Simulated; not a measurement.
The mendelevium ion Md2+, configuration [Rn] 5f11 7p2 (not the ground configuration).

All-electron calculation, scalar-relativistic Kohn-Sham, BLYP, spin-unpolarised, spherical densities, point nucleus. Program: a radial shooting solver on a logarithmic mesh with Libxc functionals.

Energy parts (eV):
| part | energy |
|---|---|
| total | -970182.31 |
| kinetic | 1199912.19 |
| electron-nucleus | -2507602.24 |
| Hartree | 352786.51 |
| exchange-correlation | -15278.77 |

Orbitals (lengths in bohr, moments of r in powers of bohr; <r^-3> diverges for s and p1/2):
orbital,occ.,eigenvalue (eV),<r^2>,<1/r>,<r>,<r^-3>
1s,2,-146737.5,0.0001975,148.2,0.01176,-
2s,2,-28496.65,0.002916,34.91,0.04938,-
2p,6,-22730.80,0.002774,27.27,0.04751,71590
3s,2,-7424.781,0.01875,12.70,0.1278,-
3p,6,-5860.158,0.02105,10.60,0.1346,18030
3d,10,-4710.333,0.01770,9.712,0.1231,1817
4s,2,-2013.135,0.08491,5.564,0.2743,-
4p,6,-1505.055,0.1023,4.739,0.3003,4979
4d,10,-1066.947,0.1106,4.272,0.3102,465.5
4f,14,-626.7370,0.1040,3.933,0.2995,107.7
5s,2,-489.4327,0.3439,2.582,0.5547,-
5p,6,-325.9125,0.4468,2.181,0.6310,1302
5d,10,-174.7478,0.5982,1.837,0.7261,103.0
6s,2,-92.0439,1.606,1.111,1.200,-
6p,6,-52.7113,2.511,0.8648,1.496,213.6
5f,11,-36.5879,1.205,1.314,1.003,13.54
7p,2,-14.0151,15.32,0.3372,3.711,31.52

The highest occupied level is 7p at -14.015 eV. The density falls to 0.001 e/bohr^3 at r = 4.99 bohr.

The calculation behind this took 0.24 s of wall time on one thread (processor not recorded).
